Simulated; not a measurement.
`C[O][Al]([NH2])[SiH3]` + `BN` → `BN[SiH3]` + `C[O][AlH][NH2]`  (cleavage of the Si–Al bond)

Calculated with an electronic-structure code (gas phase, PBE0-D4/def2-TZVP geometries, no zero-point term in ΔE). CCSD(T)/CBS is the MP2 limit (def2-TZVPP, def2-QZVPP) plus CCSD(T) − MP2 in def2-TZVPP, frozen cores. This one scheme is used for every species. DFT in def2-TZVPP. B3LYP here is the variant with VWN-RPA as its local correlation; programs differ in this. Each species was taken in one conformer, which may not be the lowest.

`C[O][Al]([NH2])[SiH3]`:

Z-matrix (Å, degrees):
```
C
O 1 1.395
H 1 1.095 2 110.3
H 1 1.099 2 112.8 3 120.5
H 1 1.095 2 110.3 3 -119.0
Al 2 1.689 1 134.7 3 -120.7
Si 6 2.445 2 121.4 1 -0.0
N 6 1.762 2 116.9 1 180.0
H 7 1.492 6 111.6 2 59.6
H 7 1.491 6 112.0 2 179.9
H 7 1.492 6 111.6 2 -59.8
H 8 1.006 6 124.2 2 -180.0
H 8 1.007 6 125.2 2 0.0
```

`BN`:

Z-matrix (Å, degrees):
```
B
N 1 1.385
H 1 1.197 2 119.0
H 1 1.197 2 119.0 3 -180.0
H 2 1.006 1 123.2 3 -0.0
H 2 1.006 1 123.2 3 180.0
```

`BN[SiH3]`:

Cartesian coordinates in Å:
```
B 0.647 -1.263 -0.644
N 0.542 -0.227 0.289
Si -0.693 1.006 0.344
H -0.175 -1.349 -1.511
H 1.552 -2.044 -0.562
H 1.255 -0.188 1.005
H -1.425 0.948 1.637
H -1.620 0.761 -0.784
H -0.082 2.356 0.228
```

`C[O][AlH][NH2]`:

Cartesian coordinates in Å:
```
C 1.116 1.560 -0.442
O 0.097 0.738 0.037
Al -0.205 -0.922 -0.001
N -1.679 -1.492 0.775
H 1.591 2.098 0.386
H 1.898 1.001 -0.972
H 0.709 2.305 -1.134
H 0.790 -1.926 -0.704
H -1.962 -2.457 0.814
H -2.354 -0.907 1.239
```

```csv
level,ΔE (kJ/mol),difference from CCSD(T)/CBS
r2SCAN-D4,-20.2,8.5
B3LYP-D4,-25.7,3.0
ωB97X-V,-26.5,2.2
B2PLYP,-30.8,-2.1
PBE,-6.0,22.7
r2SCAN,-20.7,8.0
B3LYP,-26.0,2.7
HF/def2-TZVPP,-46.4,-17.7
MP2/def2-TZVPP,-36.4,-7.7
CCSD/def2-TZVPP,-29.7,-1.0
HF/def2-QZVPP,-48.2,-19.5
MP2/def2-QZVPP,-37.8,-9.1
SCS-MP2/def2-QZVPP,-40.4,-11.7
HF/CBS(def2),-48.4,-19.7
MP2/CBS(def2),-37.9,-9.2
CCSD/CBS(def2),-31.2,-2.5
CCSD(T)/CBS,-28.7,0
```

Largest T1 diagnostic among the species: 0.013.

In def2-TZVPP, CCSD(T) changes the Hartree–Fock value by +19.2 kJ/mol (the triples alone add +2.5 kJ/mol) and MP2 changes it by +10.1 kJ/mol. From PBE to PBE0 (25 % exact exchange), in def2-TZVPP and without D4, ΔE moves by −7.0 kJ/mol.

CCSD(T)/CBS has its own doubt, a few kJ/mol and more with outer-core shells, so smaller differences from it don't rank the levels.

Wall-clock times of runs on species here (6 to 13 atoms): PBE0-D4/def2-TZVPP single point (4 runs), 0.65 to 5.5 s each on 2 to 4 threads; r2SCAN-D4/def2-TZVPP single point (4 runs), 1.1 to 10 s each on 2 to 4 threads; wB97X-V/def2-TZVPP single point (4 runs), 1.8 to 15 s each on 2 to 4 threads; MP2/def2-QZVPP single point (2 runs), 6 to 31 s each on 4 threads; PBE0-D4/def2-TZVP vibrational analysis (2 runs), 9 to 32 s each on 2 to 4 threads; PBE0-D4/def2-TZVP relaxation (4 runs), 3.3 s to 2 min each on 2 to 4 threads. They ran on Arm Neoverse V1 or Arm Neoverse V2 (where recorded). Some hosts were shared, so the times are rough. The program was a development build.
